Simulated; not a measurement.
All-electron atom: neutral bohrium in [Hg] 5f14 6p4 6d7 7s2 (not the ground configuration). All-electron calculation, Dirac Kohn-Sham, OLYP, spin-unpolarised, spherical densities, point nucleus; open shells are shared between the two j in proportion to 2j + 1. Program: a radial shooting solver on a logarithmic mesh with Libxc functionals.

Radial electron density D(r) = 4 pi r^2 rho(r):

```
   r/bohr * D(r) (the largest magnitude, 216, reaches the edge; | marks zero)
0.0005508 |       *
0.0006412 |        *
0.0007524 |          *
0.0008759 |            *
 0.001028 |              *
 0.001197 |                 *
 0.001404 |                   *
 0.001648 |                       *
 0.001918 |                          *
 0.002251 |                              *
 0.002621 |                                 *
 0.003076 |                                     *
 0.003581 |                                        *
 0.004202 |                                           *
 0.004931 |                                             *
  0.00574 |                                              *
 0.006736 |                                              *
 0.007842 |                                             *
 0.009203 |                                           *
  0.01071 |                                         *
  0.01257 |                                       *
  0.01475 |                                       *
  0.01718 |                                        *
  0.02016 |                                           *
  0.02347 |                                               *
  0.02754 |                                                    *
  0.03206 |                                                      *
  0.03762 |                                                     *
  0.04415 |                                                 *
  0.05139 |                                             *
  0.06031 |                                            *
  0.07021 |                                               *
   0.0824 |                                                    *
  0.09592 |                                                      *
   0.1126 |                                                  *
   0.1321 |                                           *
   0.1538 |                                     *
   0.1805 |                                     *
   0.2101 |                                         *
   0.2465 |                                        *
    0.287 |                                 *
   0.3368 |                       *
   0.3953 |                 *
   0.4601 |               *
     0.54 |                *
   0.6286 |              *
   0.7377 |           *
   0.8588 |        *
    1.008 |     *
    1.183 |   *
    1.377 |  *
    1.616 | *
    1.881 | *
    2.207 |*
     2.57 |*
    3.016 *
    3.539 *
     4.12 *
    4.835 *
    5.628 *
    6.605 *
    7.689 *
    9.023 *
```

D(r) has 5 maxima, at r = 0.00627, 0.0331, 0.0952, 0.228, 0.527 bohr, and minima at 0.0144, 0.0584, 0.165, 0.453 bohr, inside which lie 2.19, 10.64, 30.36, 63.50 electrons.

Timing: the calculation behind this took 4 s of wall time on one thread (processor not recorded).
